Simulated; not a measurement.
Q: These are the eigenvalues of the occupied orbitals of an atom or ion with whole-number occupations (eV). All-electron calculation, non-relativistic Kohn-Sham, PBEsol, spin-unpolarised, spherical densities, point nucleus. Program: a radial shooting solver on a logarithmic mesh with Libxc functionals.

1s: -140120.2
2s: -25109.66
2p: -24425.24
3s: -6675.122
3p: -6327.731
3d: -5677.675
4s: -1836.704
4p: -1667.185
4d: -1348.530
4f: -900.0332
5s: -428.6803
5p: -356.0656
5d: -224.8525
6s: -63.9148
5f: -60.4607
6p: -41.5054
6d: -8.3526
7s: -4.5994

Which element is it, and in what charge state? The configuration may be excited.

A: Z = 108, hassium, charge 0: Hs in [Rn] 5f14 6d6 7s2. The list shows which subshells hold electrons but not how many an open one holds; the 1s level, -5149.3 hartree, gives Z - s = 101.5 by -(Z - s)^2/2, which with screening narrows Z to a few neighbours, and the depths of the outer levels then fix element, charge and occupations together.

The run behind this needed 0.2 s (wall time) on one thread (processor not recorded).
